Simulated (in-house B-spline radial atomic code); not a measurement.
Inner levels of protactinium as electrons are removed. A shift is the extra binding of the orbital against the neutral atom ([Rn] 5f2 6d1 7s2). The density at the nucleus is averaged over the nuclear charge. Computed with an all-electron radial atomic-structure program (B-spline basis): Dirac-Hartree-Fock, average of the configuration, finite nuclei.

```
  ion  configuration  shift of 1s1/2 (eV)  radius of 1s1/2 (bohr)  Σ<r²> (bohr²)  change of density at nucleus (bohr⁻³)
Pa84+   [He] 2s2 2p3              10294.3                 0.01384       0.017912                                -228275
Pa85+   [He] 2s2 2p2                    ?                       ?              ?                                      ?
Pa86+   [He] 2s2 2p1              11582.2                0.013823       0.011182                                -236745
Pa87+       [He] 2s2              12234.5                0.013815      0.0079243                                -241265
Pa88+       [He] 2s1                    ?                       ?              ?                                      ?
Pa89+            1s2              13457.5                0.013807       0.000534                                -968169
Pa90+            1s1              15350.9                0.013734     0.00026408                           -2.98268e+06
```

Task: Fill in the row of Pa85+.

Result: shift of 1s1/2 (eV): 10935.5; radius of 1s1/2 (bohr): 0.013832; Σ<r²> (bohr²): 0.01451; change of density at nucleus (bohr⁻³): -232417.

Task: Fill in the row of Pa88+.

Result: shift of 1s1/2 (eV): 12844; radius of 1s1/2 (bohr): 0.013814; Σ<r²> (bohr²): 0.0042016; change of density at nucleus (bohr⁻³): -601762.

Timing: 8 timed runs behind this needed 0.11 to 2.4 s of wall time each (median 0.28 s), on one thread (processor not recorded).
